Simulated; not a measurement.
Consider the formal exchange of groups at a Zn–Si bond: `[AlH2][SiH2][ZnH]` + `B[SiH2]O` → `O[SiH2][BH][ZnH]` + `[AlH2][SiH3]`.

Program: an electronic-structure code. Geometries: PBE0-D4/def2-TZVP. ΔE: electronic, gas phase. CCSD(T)/CBS is the MP2 limit (def2-TZVPP, def2-QZVPP) plus CCSD(T) − MP2 in def2-TZVPP, frozen cores. This one scheme is used for every species. Functionals use def2-TZVPP. B3LYP here is the variant with VWN-RPA as its local correlation; programs differ in this. Scalar relativity is left out up to krypton. One conformer a species, not always the lowest.

`[AlH2][SiH2][ZnH]`:

Cartesian coordinates in Å:
```
Al -0.503 1.728 -0.368
Si 0.310 -0.247 0.795
Zn 0.292 -2.179 -0.592
H 0.493 2.627 -1.222
H -2.053 2.082 -0.377
H -0.526 -0.536 2.001
H 1.711 -0.039 1.274
H 0.276 -3.436 -1.510
```

`B[SiH2]O`:

Z-matrix (Å, degrees):
```
Si
O 1 1.655
B 1 2.005 2 116.3
H 1 1.500 2 111.2 3 -120.2
H 1 1.486 2 105.1 3 123.8
H 2 0.958 1 117.3 3 44.7
H 3 1.197 1 119.0 2 169.2
H 3 1.197 1 124.0 2 -13.6
```

`O[SiH2][BH][ZnH]`:

```xyz
9

O    -1.654   -0.536    0.161
Si   -0.433   -0.398   -0.956
B     1.167    0.391   -0.068
Zn    1.144    0.902    1.943
H    -2.487   -0.904   -0.138
H    -0.109   -1.743   -1.531
H    -0.878    0.458   -2.101
H     2.133    0.549   -0.762
H     1.117    1.282    3.451
```

`[AlH2][SiH3]`:

```xyz
7

Al   -0.008   -0.452    1.333
Si   -0.010    0.320   -0.999
H    -0.936   -1.649    1.813
H     0.939    0.257    2.393
H    -0.384    1.763   -1.073
H     1.352    0.196   -1.595
H    -0.953   -0.434   -1.872
```

```
             level  ΔE (kJ/mol)  difference from CCSD(T)/CBS
            PBE-D4         45.4                          3.8
         r2SCAN-D4         45.6                          4.0
           PBE0-D4         46.2                          4.6
          B3LYP-D4         42.0                          0.4
           ωB97X-V         39.6                         -2.0
           ωB97M-V         40.4                         -1.2
            B2PLYP         42.2                          0.6
               PBE         46.0                          4.4
            r2SCAN         45.8                          4.2
              PBE0         46.7                          5.1
             B3LYP         43.0                          1.4
     HF/def2-TZVPP         42.3                          0.7
    MP2/def2-TZVPP         41.4                         -0.2
SCS-MP2/def2-TZVPP         39.2                         -2.4
   CCSD/def2-TZVPP         38.9                         -2.7
CCSD(T)/def2-TZVPP         39.5                         -2.1
     HF/def2-QZVPP         42.2                          0.6
    MP2/def2-QZVPP         42.5                          0.9
SCS-MP2/def2-QZVPP         40.2                         -1.4
      HF/CBS(def2)         42.2                          0.6
     MP2/CBS(def2)         43.5                          1.9
    CCSD/CBS(def2)         41.0                         -0.6
       CCSD(T)/CBS         41.6                            0
```

Largest T1 diagnostic among the species: 0.015.

Wall times of runs on species here (7 to 9 atoms): PBE-D4/def2-TZVPP single point (4 runs), 1.7 to 2.8 s each on 2 to 4 threads; B3LYP-D4/def2-TZVPP single point (4 runs), 2.4 to 4.2 s each on 2 to 4 threads; CCSD(T)/def2-QZVPP single point, 3.9 s on one NVIDIA H100 GPU, with 2 threads; wB97M-V/def2-TZVPP single point (4 runs), 6.5 to 11 s each on 2 to 4 threads; CCSD(T)/def2-TZVPP single point (2 runs), 9 to 22 s each on 2 threads; PBE0-D4/def2-TZVP vibrational analysis (3 runs), 44 to 93 s each on 2 to 4 threads. They ran on Arm Neoverse V2 or virtual AMD Turin (where recorded). Some hosts and some GPUs were shared, so the times are rough. The program was a development build.
